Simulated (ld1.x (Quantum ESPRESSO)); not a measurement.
**Building the PAW potential for B (LDA (PZ), scalar-relativistic).**

Input for ld1.x (Quantum ESPRESSO) 7.5:

```
&input
   title='B', zed=5., rel=1, dft='PZ', iswitch=3,
   config='[He] 2s2 2p1 3d-2',
   nld=3, rlderiv=3.50, eminld=-3.0, emaxld=5.0, deld=0.02
 /
 &inputp
   pseudotype=3, lpaw=.true., tm=.true., lloc=-1, rcloc=1.80,
   nlcc=.true., new_core_ps=.true., rcore=1.15,
   which_augfun='BESSEL', rmatch_augfun=1.05,
   file_pseudopw='B.UPF', file_wfcaegen='ae.wfc', file_wfcncgen='nc.wfc', file_beta='beta', file_chi='chi', file_wfcusgen='us.wfc'
 /
6
2S  1  0   2.00   0.00  1.05  1.35  0.0
2S  1  0   0.00  -0.20  1.05  1.35  0.0
2P  2  1   1.00   0.00  2.50  3.20  0.0
2P  2  1   0.00   0.25  2.50  3.20  0.0
3D  3  2  -2.00   0.15  1.95  2.30  0.0
3D  3  2  -2.00   2.90  1.95  2.30  0.0
 &test
   configts(1)='2s2 2p1'
 /
```

Command:

```bash
ld1.x < B.in > B.out
```

Output (shortened: banner, matrices, multipoles, cross overlaps and the repeated all-electron block are left out):

```
Program LD1 v.7.5
     --------------------------- All-electron run ----------------------------

     B
     scalar relativistic calculation

     atomic number is  5.00
     dft =PZ   lsd =0 sic =0 latt =0  beta=0.20 tr2=1.0E-14
     Exchange-correlation= PZ
                           (   1   1   0   0   0   0   0)
     mesh =1059 r(mesh) = 101.04461 a.u. xmin = -7.00 dx = 0.01250
     1 Ry =  13.60569312 eV, c = 137.03599908

     n l     nl                  e(Ry)          e(Ha)          e(eV)
     1 0     1S 1( 2.00)       -13.1316        -6.5658      -178.6638
     2 0     2S 1( 2.00)        -0.6901        -0.3451        -9.3898
     2 1     2P 1( 1.00)        -0.2734        -0.1367        -3.7204

     final scf error:  2.8E-15 reached in  32 iterations

     Etot =     -48.701118 Ry,     -24.350559 Ha,    -662.612468 eV

     Ekin =      48.362292 Ry,      24.181146 Ha,     658.002502 eV
     Encl =    -113.027233 Ry,     -56.513616 Ha,   -1537.813844 eV
     Eh   =      23.011419 Ry,      11.505709 Ha,     313.086301 eV
     Exc  =      -7.047596 Ry,      -3.523798 Ha,     -95.887428 eV

     normalization and overlap integrals

     s(1S/1S) =  1.000000  <r> =   0.3322  <r2> =    0.1500  r(max) =   0.2129
     s(2S/2S) =  1.000000  <r> =   1.9653  <r2> =    4.6702  r(max) =   1.5152
     s(2P/2P) =  1.000000  <r> =   2.2891  <r2> =    6.8012  r(max) =   1.5536

     ------------------------ End of All-electron run ------------------------

     --------------------- Generating PAW atomic setup --------------------

      Generating local potential from pseudized AE potential:
      Matching radius rcloc =   1.8000

      Local pseudo, rcloc= 1.805 Estimated cut-off energy=     7.35 Ry

      Computing core charge for nlcc:

       r > 1.15 : true rho core
      Core charge pseudized with two Bessel functions
      Integrated core pseudo-charge :   0.22
      Wfc-us  2S rcutus= 1.337  Estimated cut-off energy=    24.14 Ry
      Wfc-us  2S rcutus= 1.337  Estimated cut-off energy=    24.89 Ry
      Wfc-us  2P rcutus= 3.208  Estimated cut-off energy=     7.76 Ry
      Wfc-us  2P rcutus= 3.208  Estimated cut-off energy=    14.63 Ry
      Wfc-us  3D rcutus= 2.318  Estimated cut-off energy=    19.10 Ry
      Wfc-us  3D rcutus= 2.318  Estimated cut-off energy=    24.32 Ry

     Required augmentation: BESSEL   radius:    1.050000
     Suggested rho cutoff for augmentation:  89.29 Ry

     Estimated PAW energy =  -10.421936 Ryd

     ------------------- End of pseudopotential generation -------------------

     Computing logarithmic derivative in   3.47930
     Computing logarithmic derivative in   3.47930
     Computing the partial wave expansion
     R is outside the sphere for l=    0 j= 0.00
     R is outside the sphere for l=    0 j= 0.00
     R is outside the sphere for l=    1 j= 0.00
     R is outside the sphere for l=    1 j= 0.00
     R is outside the sphere for l=    2 j= 0.00
     R is outside the sphere for l=    2 j= 0.00

     ---------------------- Testing the pseudopotential ----------------------

     B
     scalar relativistic calculation

     atomic number is  5.00   valence charge is  3.00
     dft = SLA  PZ   NOGX NOGC   lsd =0 sic =0 latt =0  beta=0.20 tr2=1.0E-14
     mesh =1059 r(mesh) = 101.04461 xmin = -7.00 dx = 0.01250

     n l     nl             e AE (Ry)        e PS (Ry)    De AE-PS (Ry)
     1 0     2S   1( 2.00)       -0.69014       -0.69014        0.00000
     2 1     2P   1( 1.00)       -0.27344       -0.27344        0.00000

     eps = 9.4E-16  iter =  3

     Etot =     -48.701118 Ry,     -24.350559 Ha,    -662.612468 eV
     Etotps =   -10.421941 Ry,      -5.210971 Ha,    -141.797735 eV

     Ekin =       5.676669 Ry,       2.838335 Ha,      77.235019 eV
     Encl =     -13.037581 Ry,      -6.518790 Ha,    -177.385320 eV
     Ehrt =       3.986565 Ry,       1.993283 Ha,      54.239986 eV
     Ecxc =      -7.047595 Ry,      -3.523798 Ha,     -95.887421 eV
     (Ecc =      -0.149104 Ry,      -0.074552 Ha,      -2.028663 eV)

     ---------------------- End of pseudopotential test ----------------------
```

Generation and configuration tests took about 1.6 s on one core of a shared server CPU.
